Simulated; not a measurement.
Reactions of CH$_{4}$BCl$_{3}$Si, SMILES `ClC[SiH2]B(Cl)Cl`.

Calculated with an electronic-structure code (gas phase, PBE0-D4/def2-TZVP geometries, no zero-point term in ΔE). CBS: MP2 limit from def2 TZ/QZ plus the TZ coupled-cluster correction, frozen cores. This one scheme is used for every species, atoms too. For atomizations the MP2-based limit and the directly extrapolated one differ by several kJ/mol either way, and by 10 to 25 for some Ge, Se and Sn compounds, so smaller differences from it don't rank the levels. Functionals use def2-TZVPP. No spin–orbit coupling; open shells (•) take unrestricted orbitals. Spin–orbit coupling would lower the free atoms: a little for B, C, Cl, Si. For Br, Ga, Ge, Se outer-core shells are correlated without core-valence functions, so the limit isn't a true one: a few kJ/mol of doubt a bond, and 10 to 20 or more in all where bonds break to atoms. Scalar relativity is left out up to krypton. One conformer a species, not always the lowest. Close contacts that the SMILES don't draw, and that count in the energies: Cl···Al 2.61 Å in `[AlH2][NH][SiH2]CCl`; Ga···Cl 2.76 Å in `ClC[SiH2][GaH2]`.

```tsv
reaction	CCSD(T)/CBS(def2) (kJ/mol)
`ClC[SiH2]B(Cl)Cl` + NH₃ → `N[SiH2]CCl` + `ClBCl`	-64
`ClC[SiH2]B(Cl)Cl` + H₂Se → `ClC[SiH2][SeH]` + `ClBCl`	-81
`ClC[SiH2]B(Cl)Cl` + `[AlH2][CH2]Cl` → `[AlH2][CH2][SiH2]CCl` + `ClB(Cl)Cl`	?
`ClC[SiH2]B(Cl)Cl` + PH₃ → `P[SiH2]CCl` + `ClBCl`	-36
`ClC[SiH2]B(Cl)Cl` + H₂ → `[SiH3]B(Cl)Cl` + `CCl`	-25
`ClC[SiH2]B(Cl)Cl` + `[NH2][AlH2]` → `[AlH2][NH][SiH2]CCl` + `ClBCl`	-86
`ClC[SiH2]B(Cl)Cl` + HBr → `ClCBr` + `[SiH3]B(Cl)Cl`	61
`ClC[SiH2]B(Cl)Cl` + GeH₄ → `ClB(Cl)[SiH2][GeH3]` + `CCl`	?
`ClC[SiH2]B(Cl)Cl` + `[GaH3]` → `ClC[SiH2][GaH2]` + `ClBCl`	?
`ClC[SiH2]B(Cl)Cl` → B• + C• + 3 Cl• + 4 H• + Si•	3343
```

Q: Fill in the missing values. (Estimate.)

A: Computed: `ClC[SiH2]B(Cl)Cl` + `[AlH2][CH2]Cl` → `[AlH2][CH2][SiH2]CCl` + `ClB(Cl)Cl`: -178.3 kJ/mol; `ClC[SiH2]B(Cl)Cl` + GeH₄ → `ClB(Cl)[SiH2][GeH3]` + `CCl`: -32.0 kJ/mol; `ClC[SiH2]B(Cl)Cl` + `[GaH3]` → `ClC[SiH2][GaH2]` + `ClBCl`: -43.9 kJ/mol.

Largest T1 diagnostic: 0.014, for B•.

Wall-clock times of runs on species here (2 to 13 atoms): PBE0-D4/def2-TZVPP single point (22 runs), 0.05 to 12 s each on 2 to 4 threads, plus one NVIDIA H100 GPU for one of the runs; PBE0-D4/def2-TZVP vibrational analysis (20 runs), 0.15 s to 8.9 min each on 2 to 4 threads. They ran on various AMD EPYC, Arm Neoverse and Intel Xeon processors (where recorded). Some hosts and some GPUs were shared with other jobs. The program was a development build.
